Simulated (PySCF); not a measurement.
Species: C₁₀H₁₂O.
SMILES with atom numbers: `[CH3:1][O:2][c:3]1[c:4]([CH3:5])[cH:6][cH:7][c:8]2[c:9]1[CH2:10][CH2:11]2` (hydrogens: H12, H13, H14 on C1; H15, H16, H17 on C5; H18 on C6; H19 on C7; H20, H21 on C10; H22, H23 on C11)

Cartesian coordinates in Å at the PBE0-D3(BJ)/def2-SVP level; atoms count from 1:
```xyz
23
C10H12O angstrom
C      1.6057    1.2804    0.6969
O      1.6055   -0.0567    0.2793
C      0.5231   -0.5049   -0.3925
C      0.5490   -1.8651   -0.7856
C      1.7486   -2.6936   -0.4343
C     -0.5343   -2.4089   -1.4845
C     -1.6755   -1.6700   -1.8293
C     -1.6689   -0.3459   -1.4308
C     -0.6070    0.2332   -0.7321
C     -1.2889    1.5905   -0.6666
C     -2.4741    0.9339   -1.4507
H      1.5470    1.9751   -0.1578
H      2.5522    1.4485    1.2266
H      0.7697    1.4926    1.3844
H      1.8942   -2.7401    0.6567
H      1.6475   -3.7191   -0.8150
H      2.6703   -2.2558   -0.8487
H     -0.4742   -3.4633   -1.7692
H     -2.5015   -2.1291   -2.3762
H     -1.5518    1.9470    0.3414
H     -0.7838    2.4080   -1.2041
H     -2.6586    1.3622   -2.4484
H     -3.4288    0.9034   -0.9025
```

Theory: PBE0-D3(BJ)/def2-SVP geometry optimisation, gas phase in PySCF.

Take the most abundant isotopes and a rigid rotor. The values belong to one conformer with, in the numbering `[CH3:1][O:2][c:3]1[c:4]([CH3:5])[cH:6][cH:7][c:8]2[c:9]1[CH2:10][CH2:11]2`, C1–O2–C3–C4 -179°.

Q: Give the principal moments of inertia and the rotational constants in MHz.

A: Ia = 338.49, Ib = 425.60, Ic = 751.29 u·Å²; 505379 MHz·u·Å²/I gives A = 1493, B = 1187, C = 672.7 MHz.

Q: What kind of rotor is it?

A: An asymmetric top; Ray's κ = 0.255.

Q: What does the inertial defect say?

A: Not planar: Δ = Ic − Ia − Ib = -12.81 u·Å². For a rigid frame Δ = −2 Σ m c², so Σ m c² = 6.40 u·Å² lies off the ab plane, practically all of it from hydrogen. The atom farthest from that plane is 0.91 Å away.

Q: Which lines would a microwave search look for?

A: The dipole components are |μa| = 0.66 D, |μb| = 1.53 D, |μc| = 0.00 D; the mirror of this Cs structure is the ab plane, so μc vanishes by symmetry (the 0.02 D computed is a residue) and there are no c-type lines. Intensities carry the squares of the components, which stand as 0.18 : 1.00 (a : b). Some lines, for components of 0.1 D or more:

```json
{"type": "b", "branch": "Q", "J(Ka,Kc)": "2(2,1) ← 2(1,2)", "MHz": "2461", "lower level (cm⁻¹)": "0.179"}
{"type": "a", "branch": "R", "J(Ka,Kc)": "2(0,2) ← 1(0,1)", "MHz": "3410", "lower level (cm⁻¹)": "0.062"}
{"type": "b", "branch": "Q", "J(Ka,Kc)": "4(4,1) ← 4(3,2)", "MHz": "3658", "lower level (cm⁻¹)": "0.808"}
{"type": "b", "branch": "Q", "J(Ka,Kc)": "5(5,0) ← 5(4,1)", "MHz": "4101", "lower level (cm⁻¹)": "1.275"}
{"type": "b", "branch": "Q", "J(Ka,Kc)": "4(1,3) ← 4(0,4)", "MHz": "4405", "lower level (cm⁻¹)": "0.535"}
{"type": "b", "branch": "Q", "J(Ka,Kc)": "5(5,1) ← 5(4,2)", "MHz": "4478", "lower level (cm⁻¹)": "1.262"}
{"type": "a", "branch": "R", "J(Ka,Kc)": "3(1,3) ← 2(1,2)", "MHz": "4648", "lower level (cm⁻¹)": "0.179"}
{"type": "b", "branch": "R", "J(Ka,Kc)": "3(1,3) ← 2(0,2)", "MHz": "4749", "lower level (cm⁻¹)": "0.176"}
{"type": "b", "branch": "R", "J(Ka,Kc)": "4(1,4) ← 3(0,3)", "MHz": "6046", "lower level (cm⁻¹)": "0.333"}
{"type": "b", "branch": "R", "J(Ka,Kc)": "4(2,3) ← 3(1,2)", "MHz": "7625", "lower level (cm⁻¹)": "0.432"}
{"type": "b", "branch": "R", "J(Ka,Kc)": "5(3,2) ← 4(4,1)", "MHz": "7872", "lower level (cm⁻¹)": "0.930"}
{"type": "a", "branch": "R", "J(Ka,Kc)": "4(3,1) ← 3(3,0)", "MHz": "8430", "lower level (cm⁻¹)": "0.551"}
{"type": "a", "branch": "R", "J(Ka,Kc)": "4(2,2) ← 3(2,1)", "MHz": "8519", "lower level (cm⁻¹)": "0.486"}
{"type": "a", "branch": "R", "J(Ka,Kc)": "5(3,3) ← 4(3,2)", "MHz": "9597", "lower level (cm⁻¹)": "0.808"}
{"type": "b", "branch": "R", "J(Ka,Kc)": "4(3,2) ← 3(2,1)", "MHz": "9639", "lower level (cm⁻¹)": "0.486"}
{"type": "b", "branch": "R", "J(Ka,Kc)": "5(4,1) ← 4(3,2)", "MHz": "14021", "lower level (cm⁻¹)": "0.808"}
```

Q: Estimate the classical rotational partition function at 50 K, 200 K and 298.15 K.

A: Point group Cs, symmetry number σ = 1; q = (√π/σ)·√((kT/h)³/(ABC)), k/h = 20836.6 MHz/K: 54600 at 50 K, 437000 at 200 K, 795000 at 298.15 K.

Stationary, but not proved a minimum. Constants of a rigid frame at the computed geometry: no zero-point averaging, no centrifugal distortion. A rigid rotor knows nothing of internal rotation, which can split or shift real lines.

Rough CPU time on one thread of a shared machine: about 2.3 min. These figures are those of the optimisation.

Time and hardware: the PBE0-D3(BJ)/def2-SVP geometry optimisation behind this (23 atoms in its input) took 2.3 min (wall time) on one thread (processor not recorded).
